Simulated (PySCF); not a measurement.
C2H2BF2N, SMILES FB1C=N[C@H]1F. Geometry optimised at r2SCAN-D4/def2-SVP. The structure was generated by enumeration; whether it is a known compound was not checked.

Computed with r2SCAN-D4/def2-SVP run with PySCF 2.14.0.

Harmonic wavenumbers (cm⁻¹): 153, 203, 378, 485, 596, 673, 817, 884, 948, 1008, 1121, 1194, 1255, 1354, 1482, 1552, 3101, 3179. Rotational constants (GHz): 5.215, 3.871, 2.386; symmetry number 1.

### Question
Work out the zero-point energy and the ideal-gas rigid-rotor harmonic-oscillator thermochemistry at 298.15 K and 1 atm.

### Answer
ZPE = ½ Σ hcν = ½ × 20382 cm⁻¹ = 121.91 kJ/mol. H − E(el) = 137.95 kJ/mol. Entropy in J/(mol K): translation 164.71, rotation 110.05, vibration 33.50, total 308.26. G − E(el) = 46.04 kJ/mol. Cp = 80.62 J/(mol K).
